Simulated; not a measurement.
`CC(C)([SiH3])S`, relaxed with RKS PBE-D4/def2-SVP from a rough embedded geometry. The force threshold is 0.03 eV/Å; the program also tests the step.

The species carries charge 0 and has multiplicity 1.

Start:

```xyz
15

C     1.011   -0.234    1.011
C    -0.124    0.138    0.119
C     0.432    0.898   -1.063
Si   -1.197   -1.350   -0.440
S    -1.306    1.251    1.023
H     1.747   -0.868    0.592
H     1.572    0.693    1.362
H     0.651   -0.694    1.957
H    -0.332    1.250   -1.802
H     0.999    1.812   -0.802
H     1.145    0.286   -1.674
H    -0.274   -2.318   -1.143
H    -2.260   -0.999   -1.237
H    -1.661   -2.086    0.824
H    -0.403    2.222    1.273
```

| step | energy (eV) | largest force (eV/Å) | largest move (Å) |
| --- | --- | --- | --- |
| 1 | -21965.2100 | 3.483 | 0.000 |
| 2 | -21965.5409 | 1.047 | 0.075 |
| 3 | -21965.5705 | 0.294 | 0.103 |
| 4 | -21965.5895 | 0.144 | 0.076 |
| 5 | -21965.5918 | 0.086 | 0.027 |
| 6 | -21965.5923 | 0.019 | 0.012 |

End:

```xyz
15

C     1.027   -0.233    1.068
C    -0.113    0.191    0.129
C     0.424    0.902   -1.121
Si   -1.130   -1.358   -0.394
S    -1.327    1.268    1.023
H     1.728   -0.926    0.556
H     1.614    0.655    1.389
H     0.644   -0.730    1.980
H    -0.396    1.225   -1.793
H     1.000    1.809   -0.834
H     1.110    0.241   -1.693
H    -0.205   -2.286   -1.138
H    -2.264   -0.962   -1.298
H    -1.670   -2.067    0.818
H    -0.443    2.273    1.307
```

Hardware: 2 threads of an AMD EPYC 7R13 on a shared host. Wall time 24 s, peak host memory 0.23 GiB.
